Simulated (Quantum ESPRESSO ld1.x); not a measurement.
Excited configurations of the curium ion Cm2+: one electron is placed in a higher orbital outside [Rn] 5f7. The ground configuration is [Rn] 5f8. Calculated with ld1.x of Quantum ESPRESSO 7.5: scalar-relativistic Kohn-Sham, relativistic LDA (MacDonald-Vosko exchange, VWN5 correlation), spin-unpolarised, spherical densities, point nucleus. Excitation = E - E(ground); binding = E(ion) - E, where the ion is the core of charge +3; n* = 3/sqrt(2 binding) in atomic units, and the quantum defect is n - n*.

outer orbital	excitation (eV)	binding (eV)	n*	quantum defect	<r> (bohr)
6d	5.064	18.997	2.539	3.461	2.592
6f	16.224	7.837	3.953	2.047	5.802
7s	3.886	20.175	2.464	4.536	3.249
7p	9.614	14.447	2.911	4.089	4.144
7d	14.928	9.133	3.662	3.338	6.004
7f	18.876	5.185	4.860	2.140	10.08

The Delta-SCF ionisation energy is 24.061 eV (NIST Atomic Spectra Database: 20.1 eV, semi-empirical). Self-interaction in the functional shifts the binding energies and quantum defects, so they are the method's values and not measured ones. Spin polarisation and multiplet splitting are left out, so open shells lie too high by an amount that depends on their filling. Spin-orbit splitting is averaged out at the scalar-relativistic level.

Beside tabulated values, note that spin-unpolarised runs miss the spin-polarisation part of the exchange energy of open shells, and scalar-relativistic runs lack spin-orbit coupling.

Time and hardware: 8 timed runs behind this needed 0.82 to 0.92 s of wall time each (median 0.89 s), on one thread (processor not recorded).
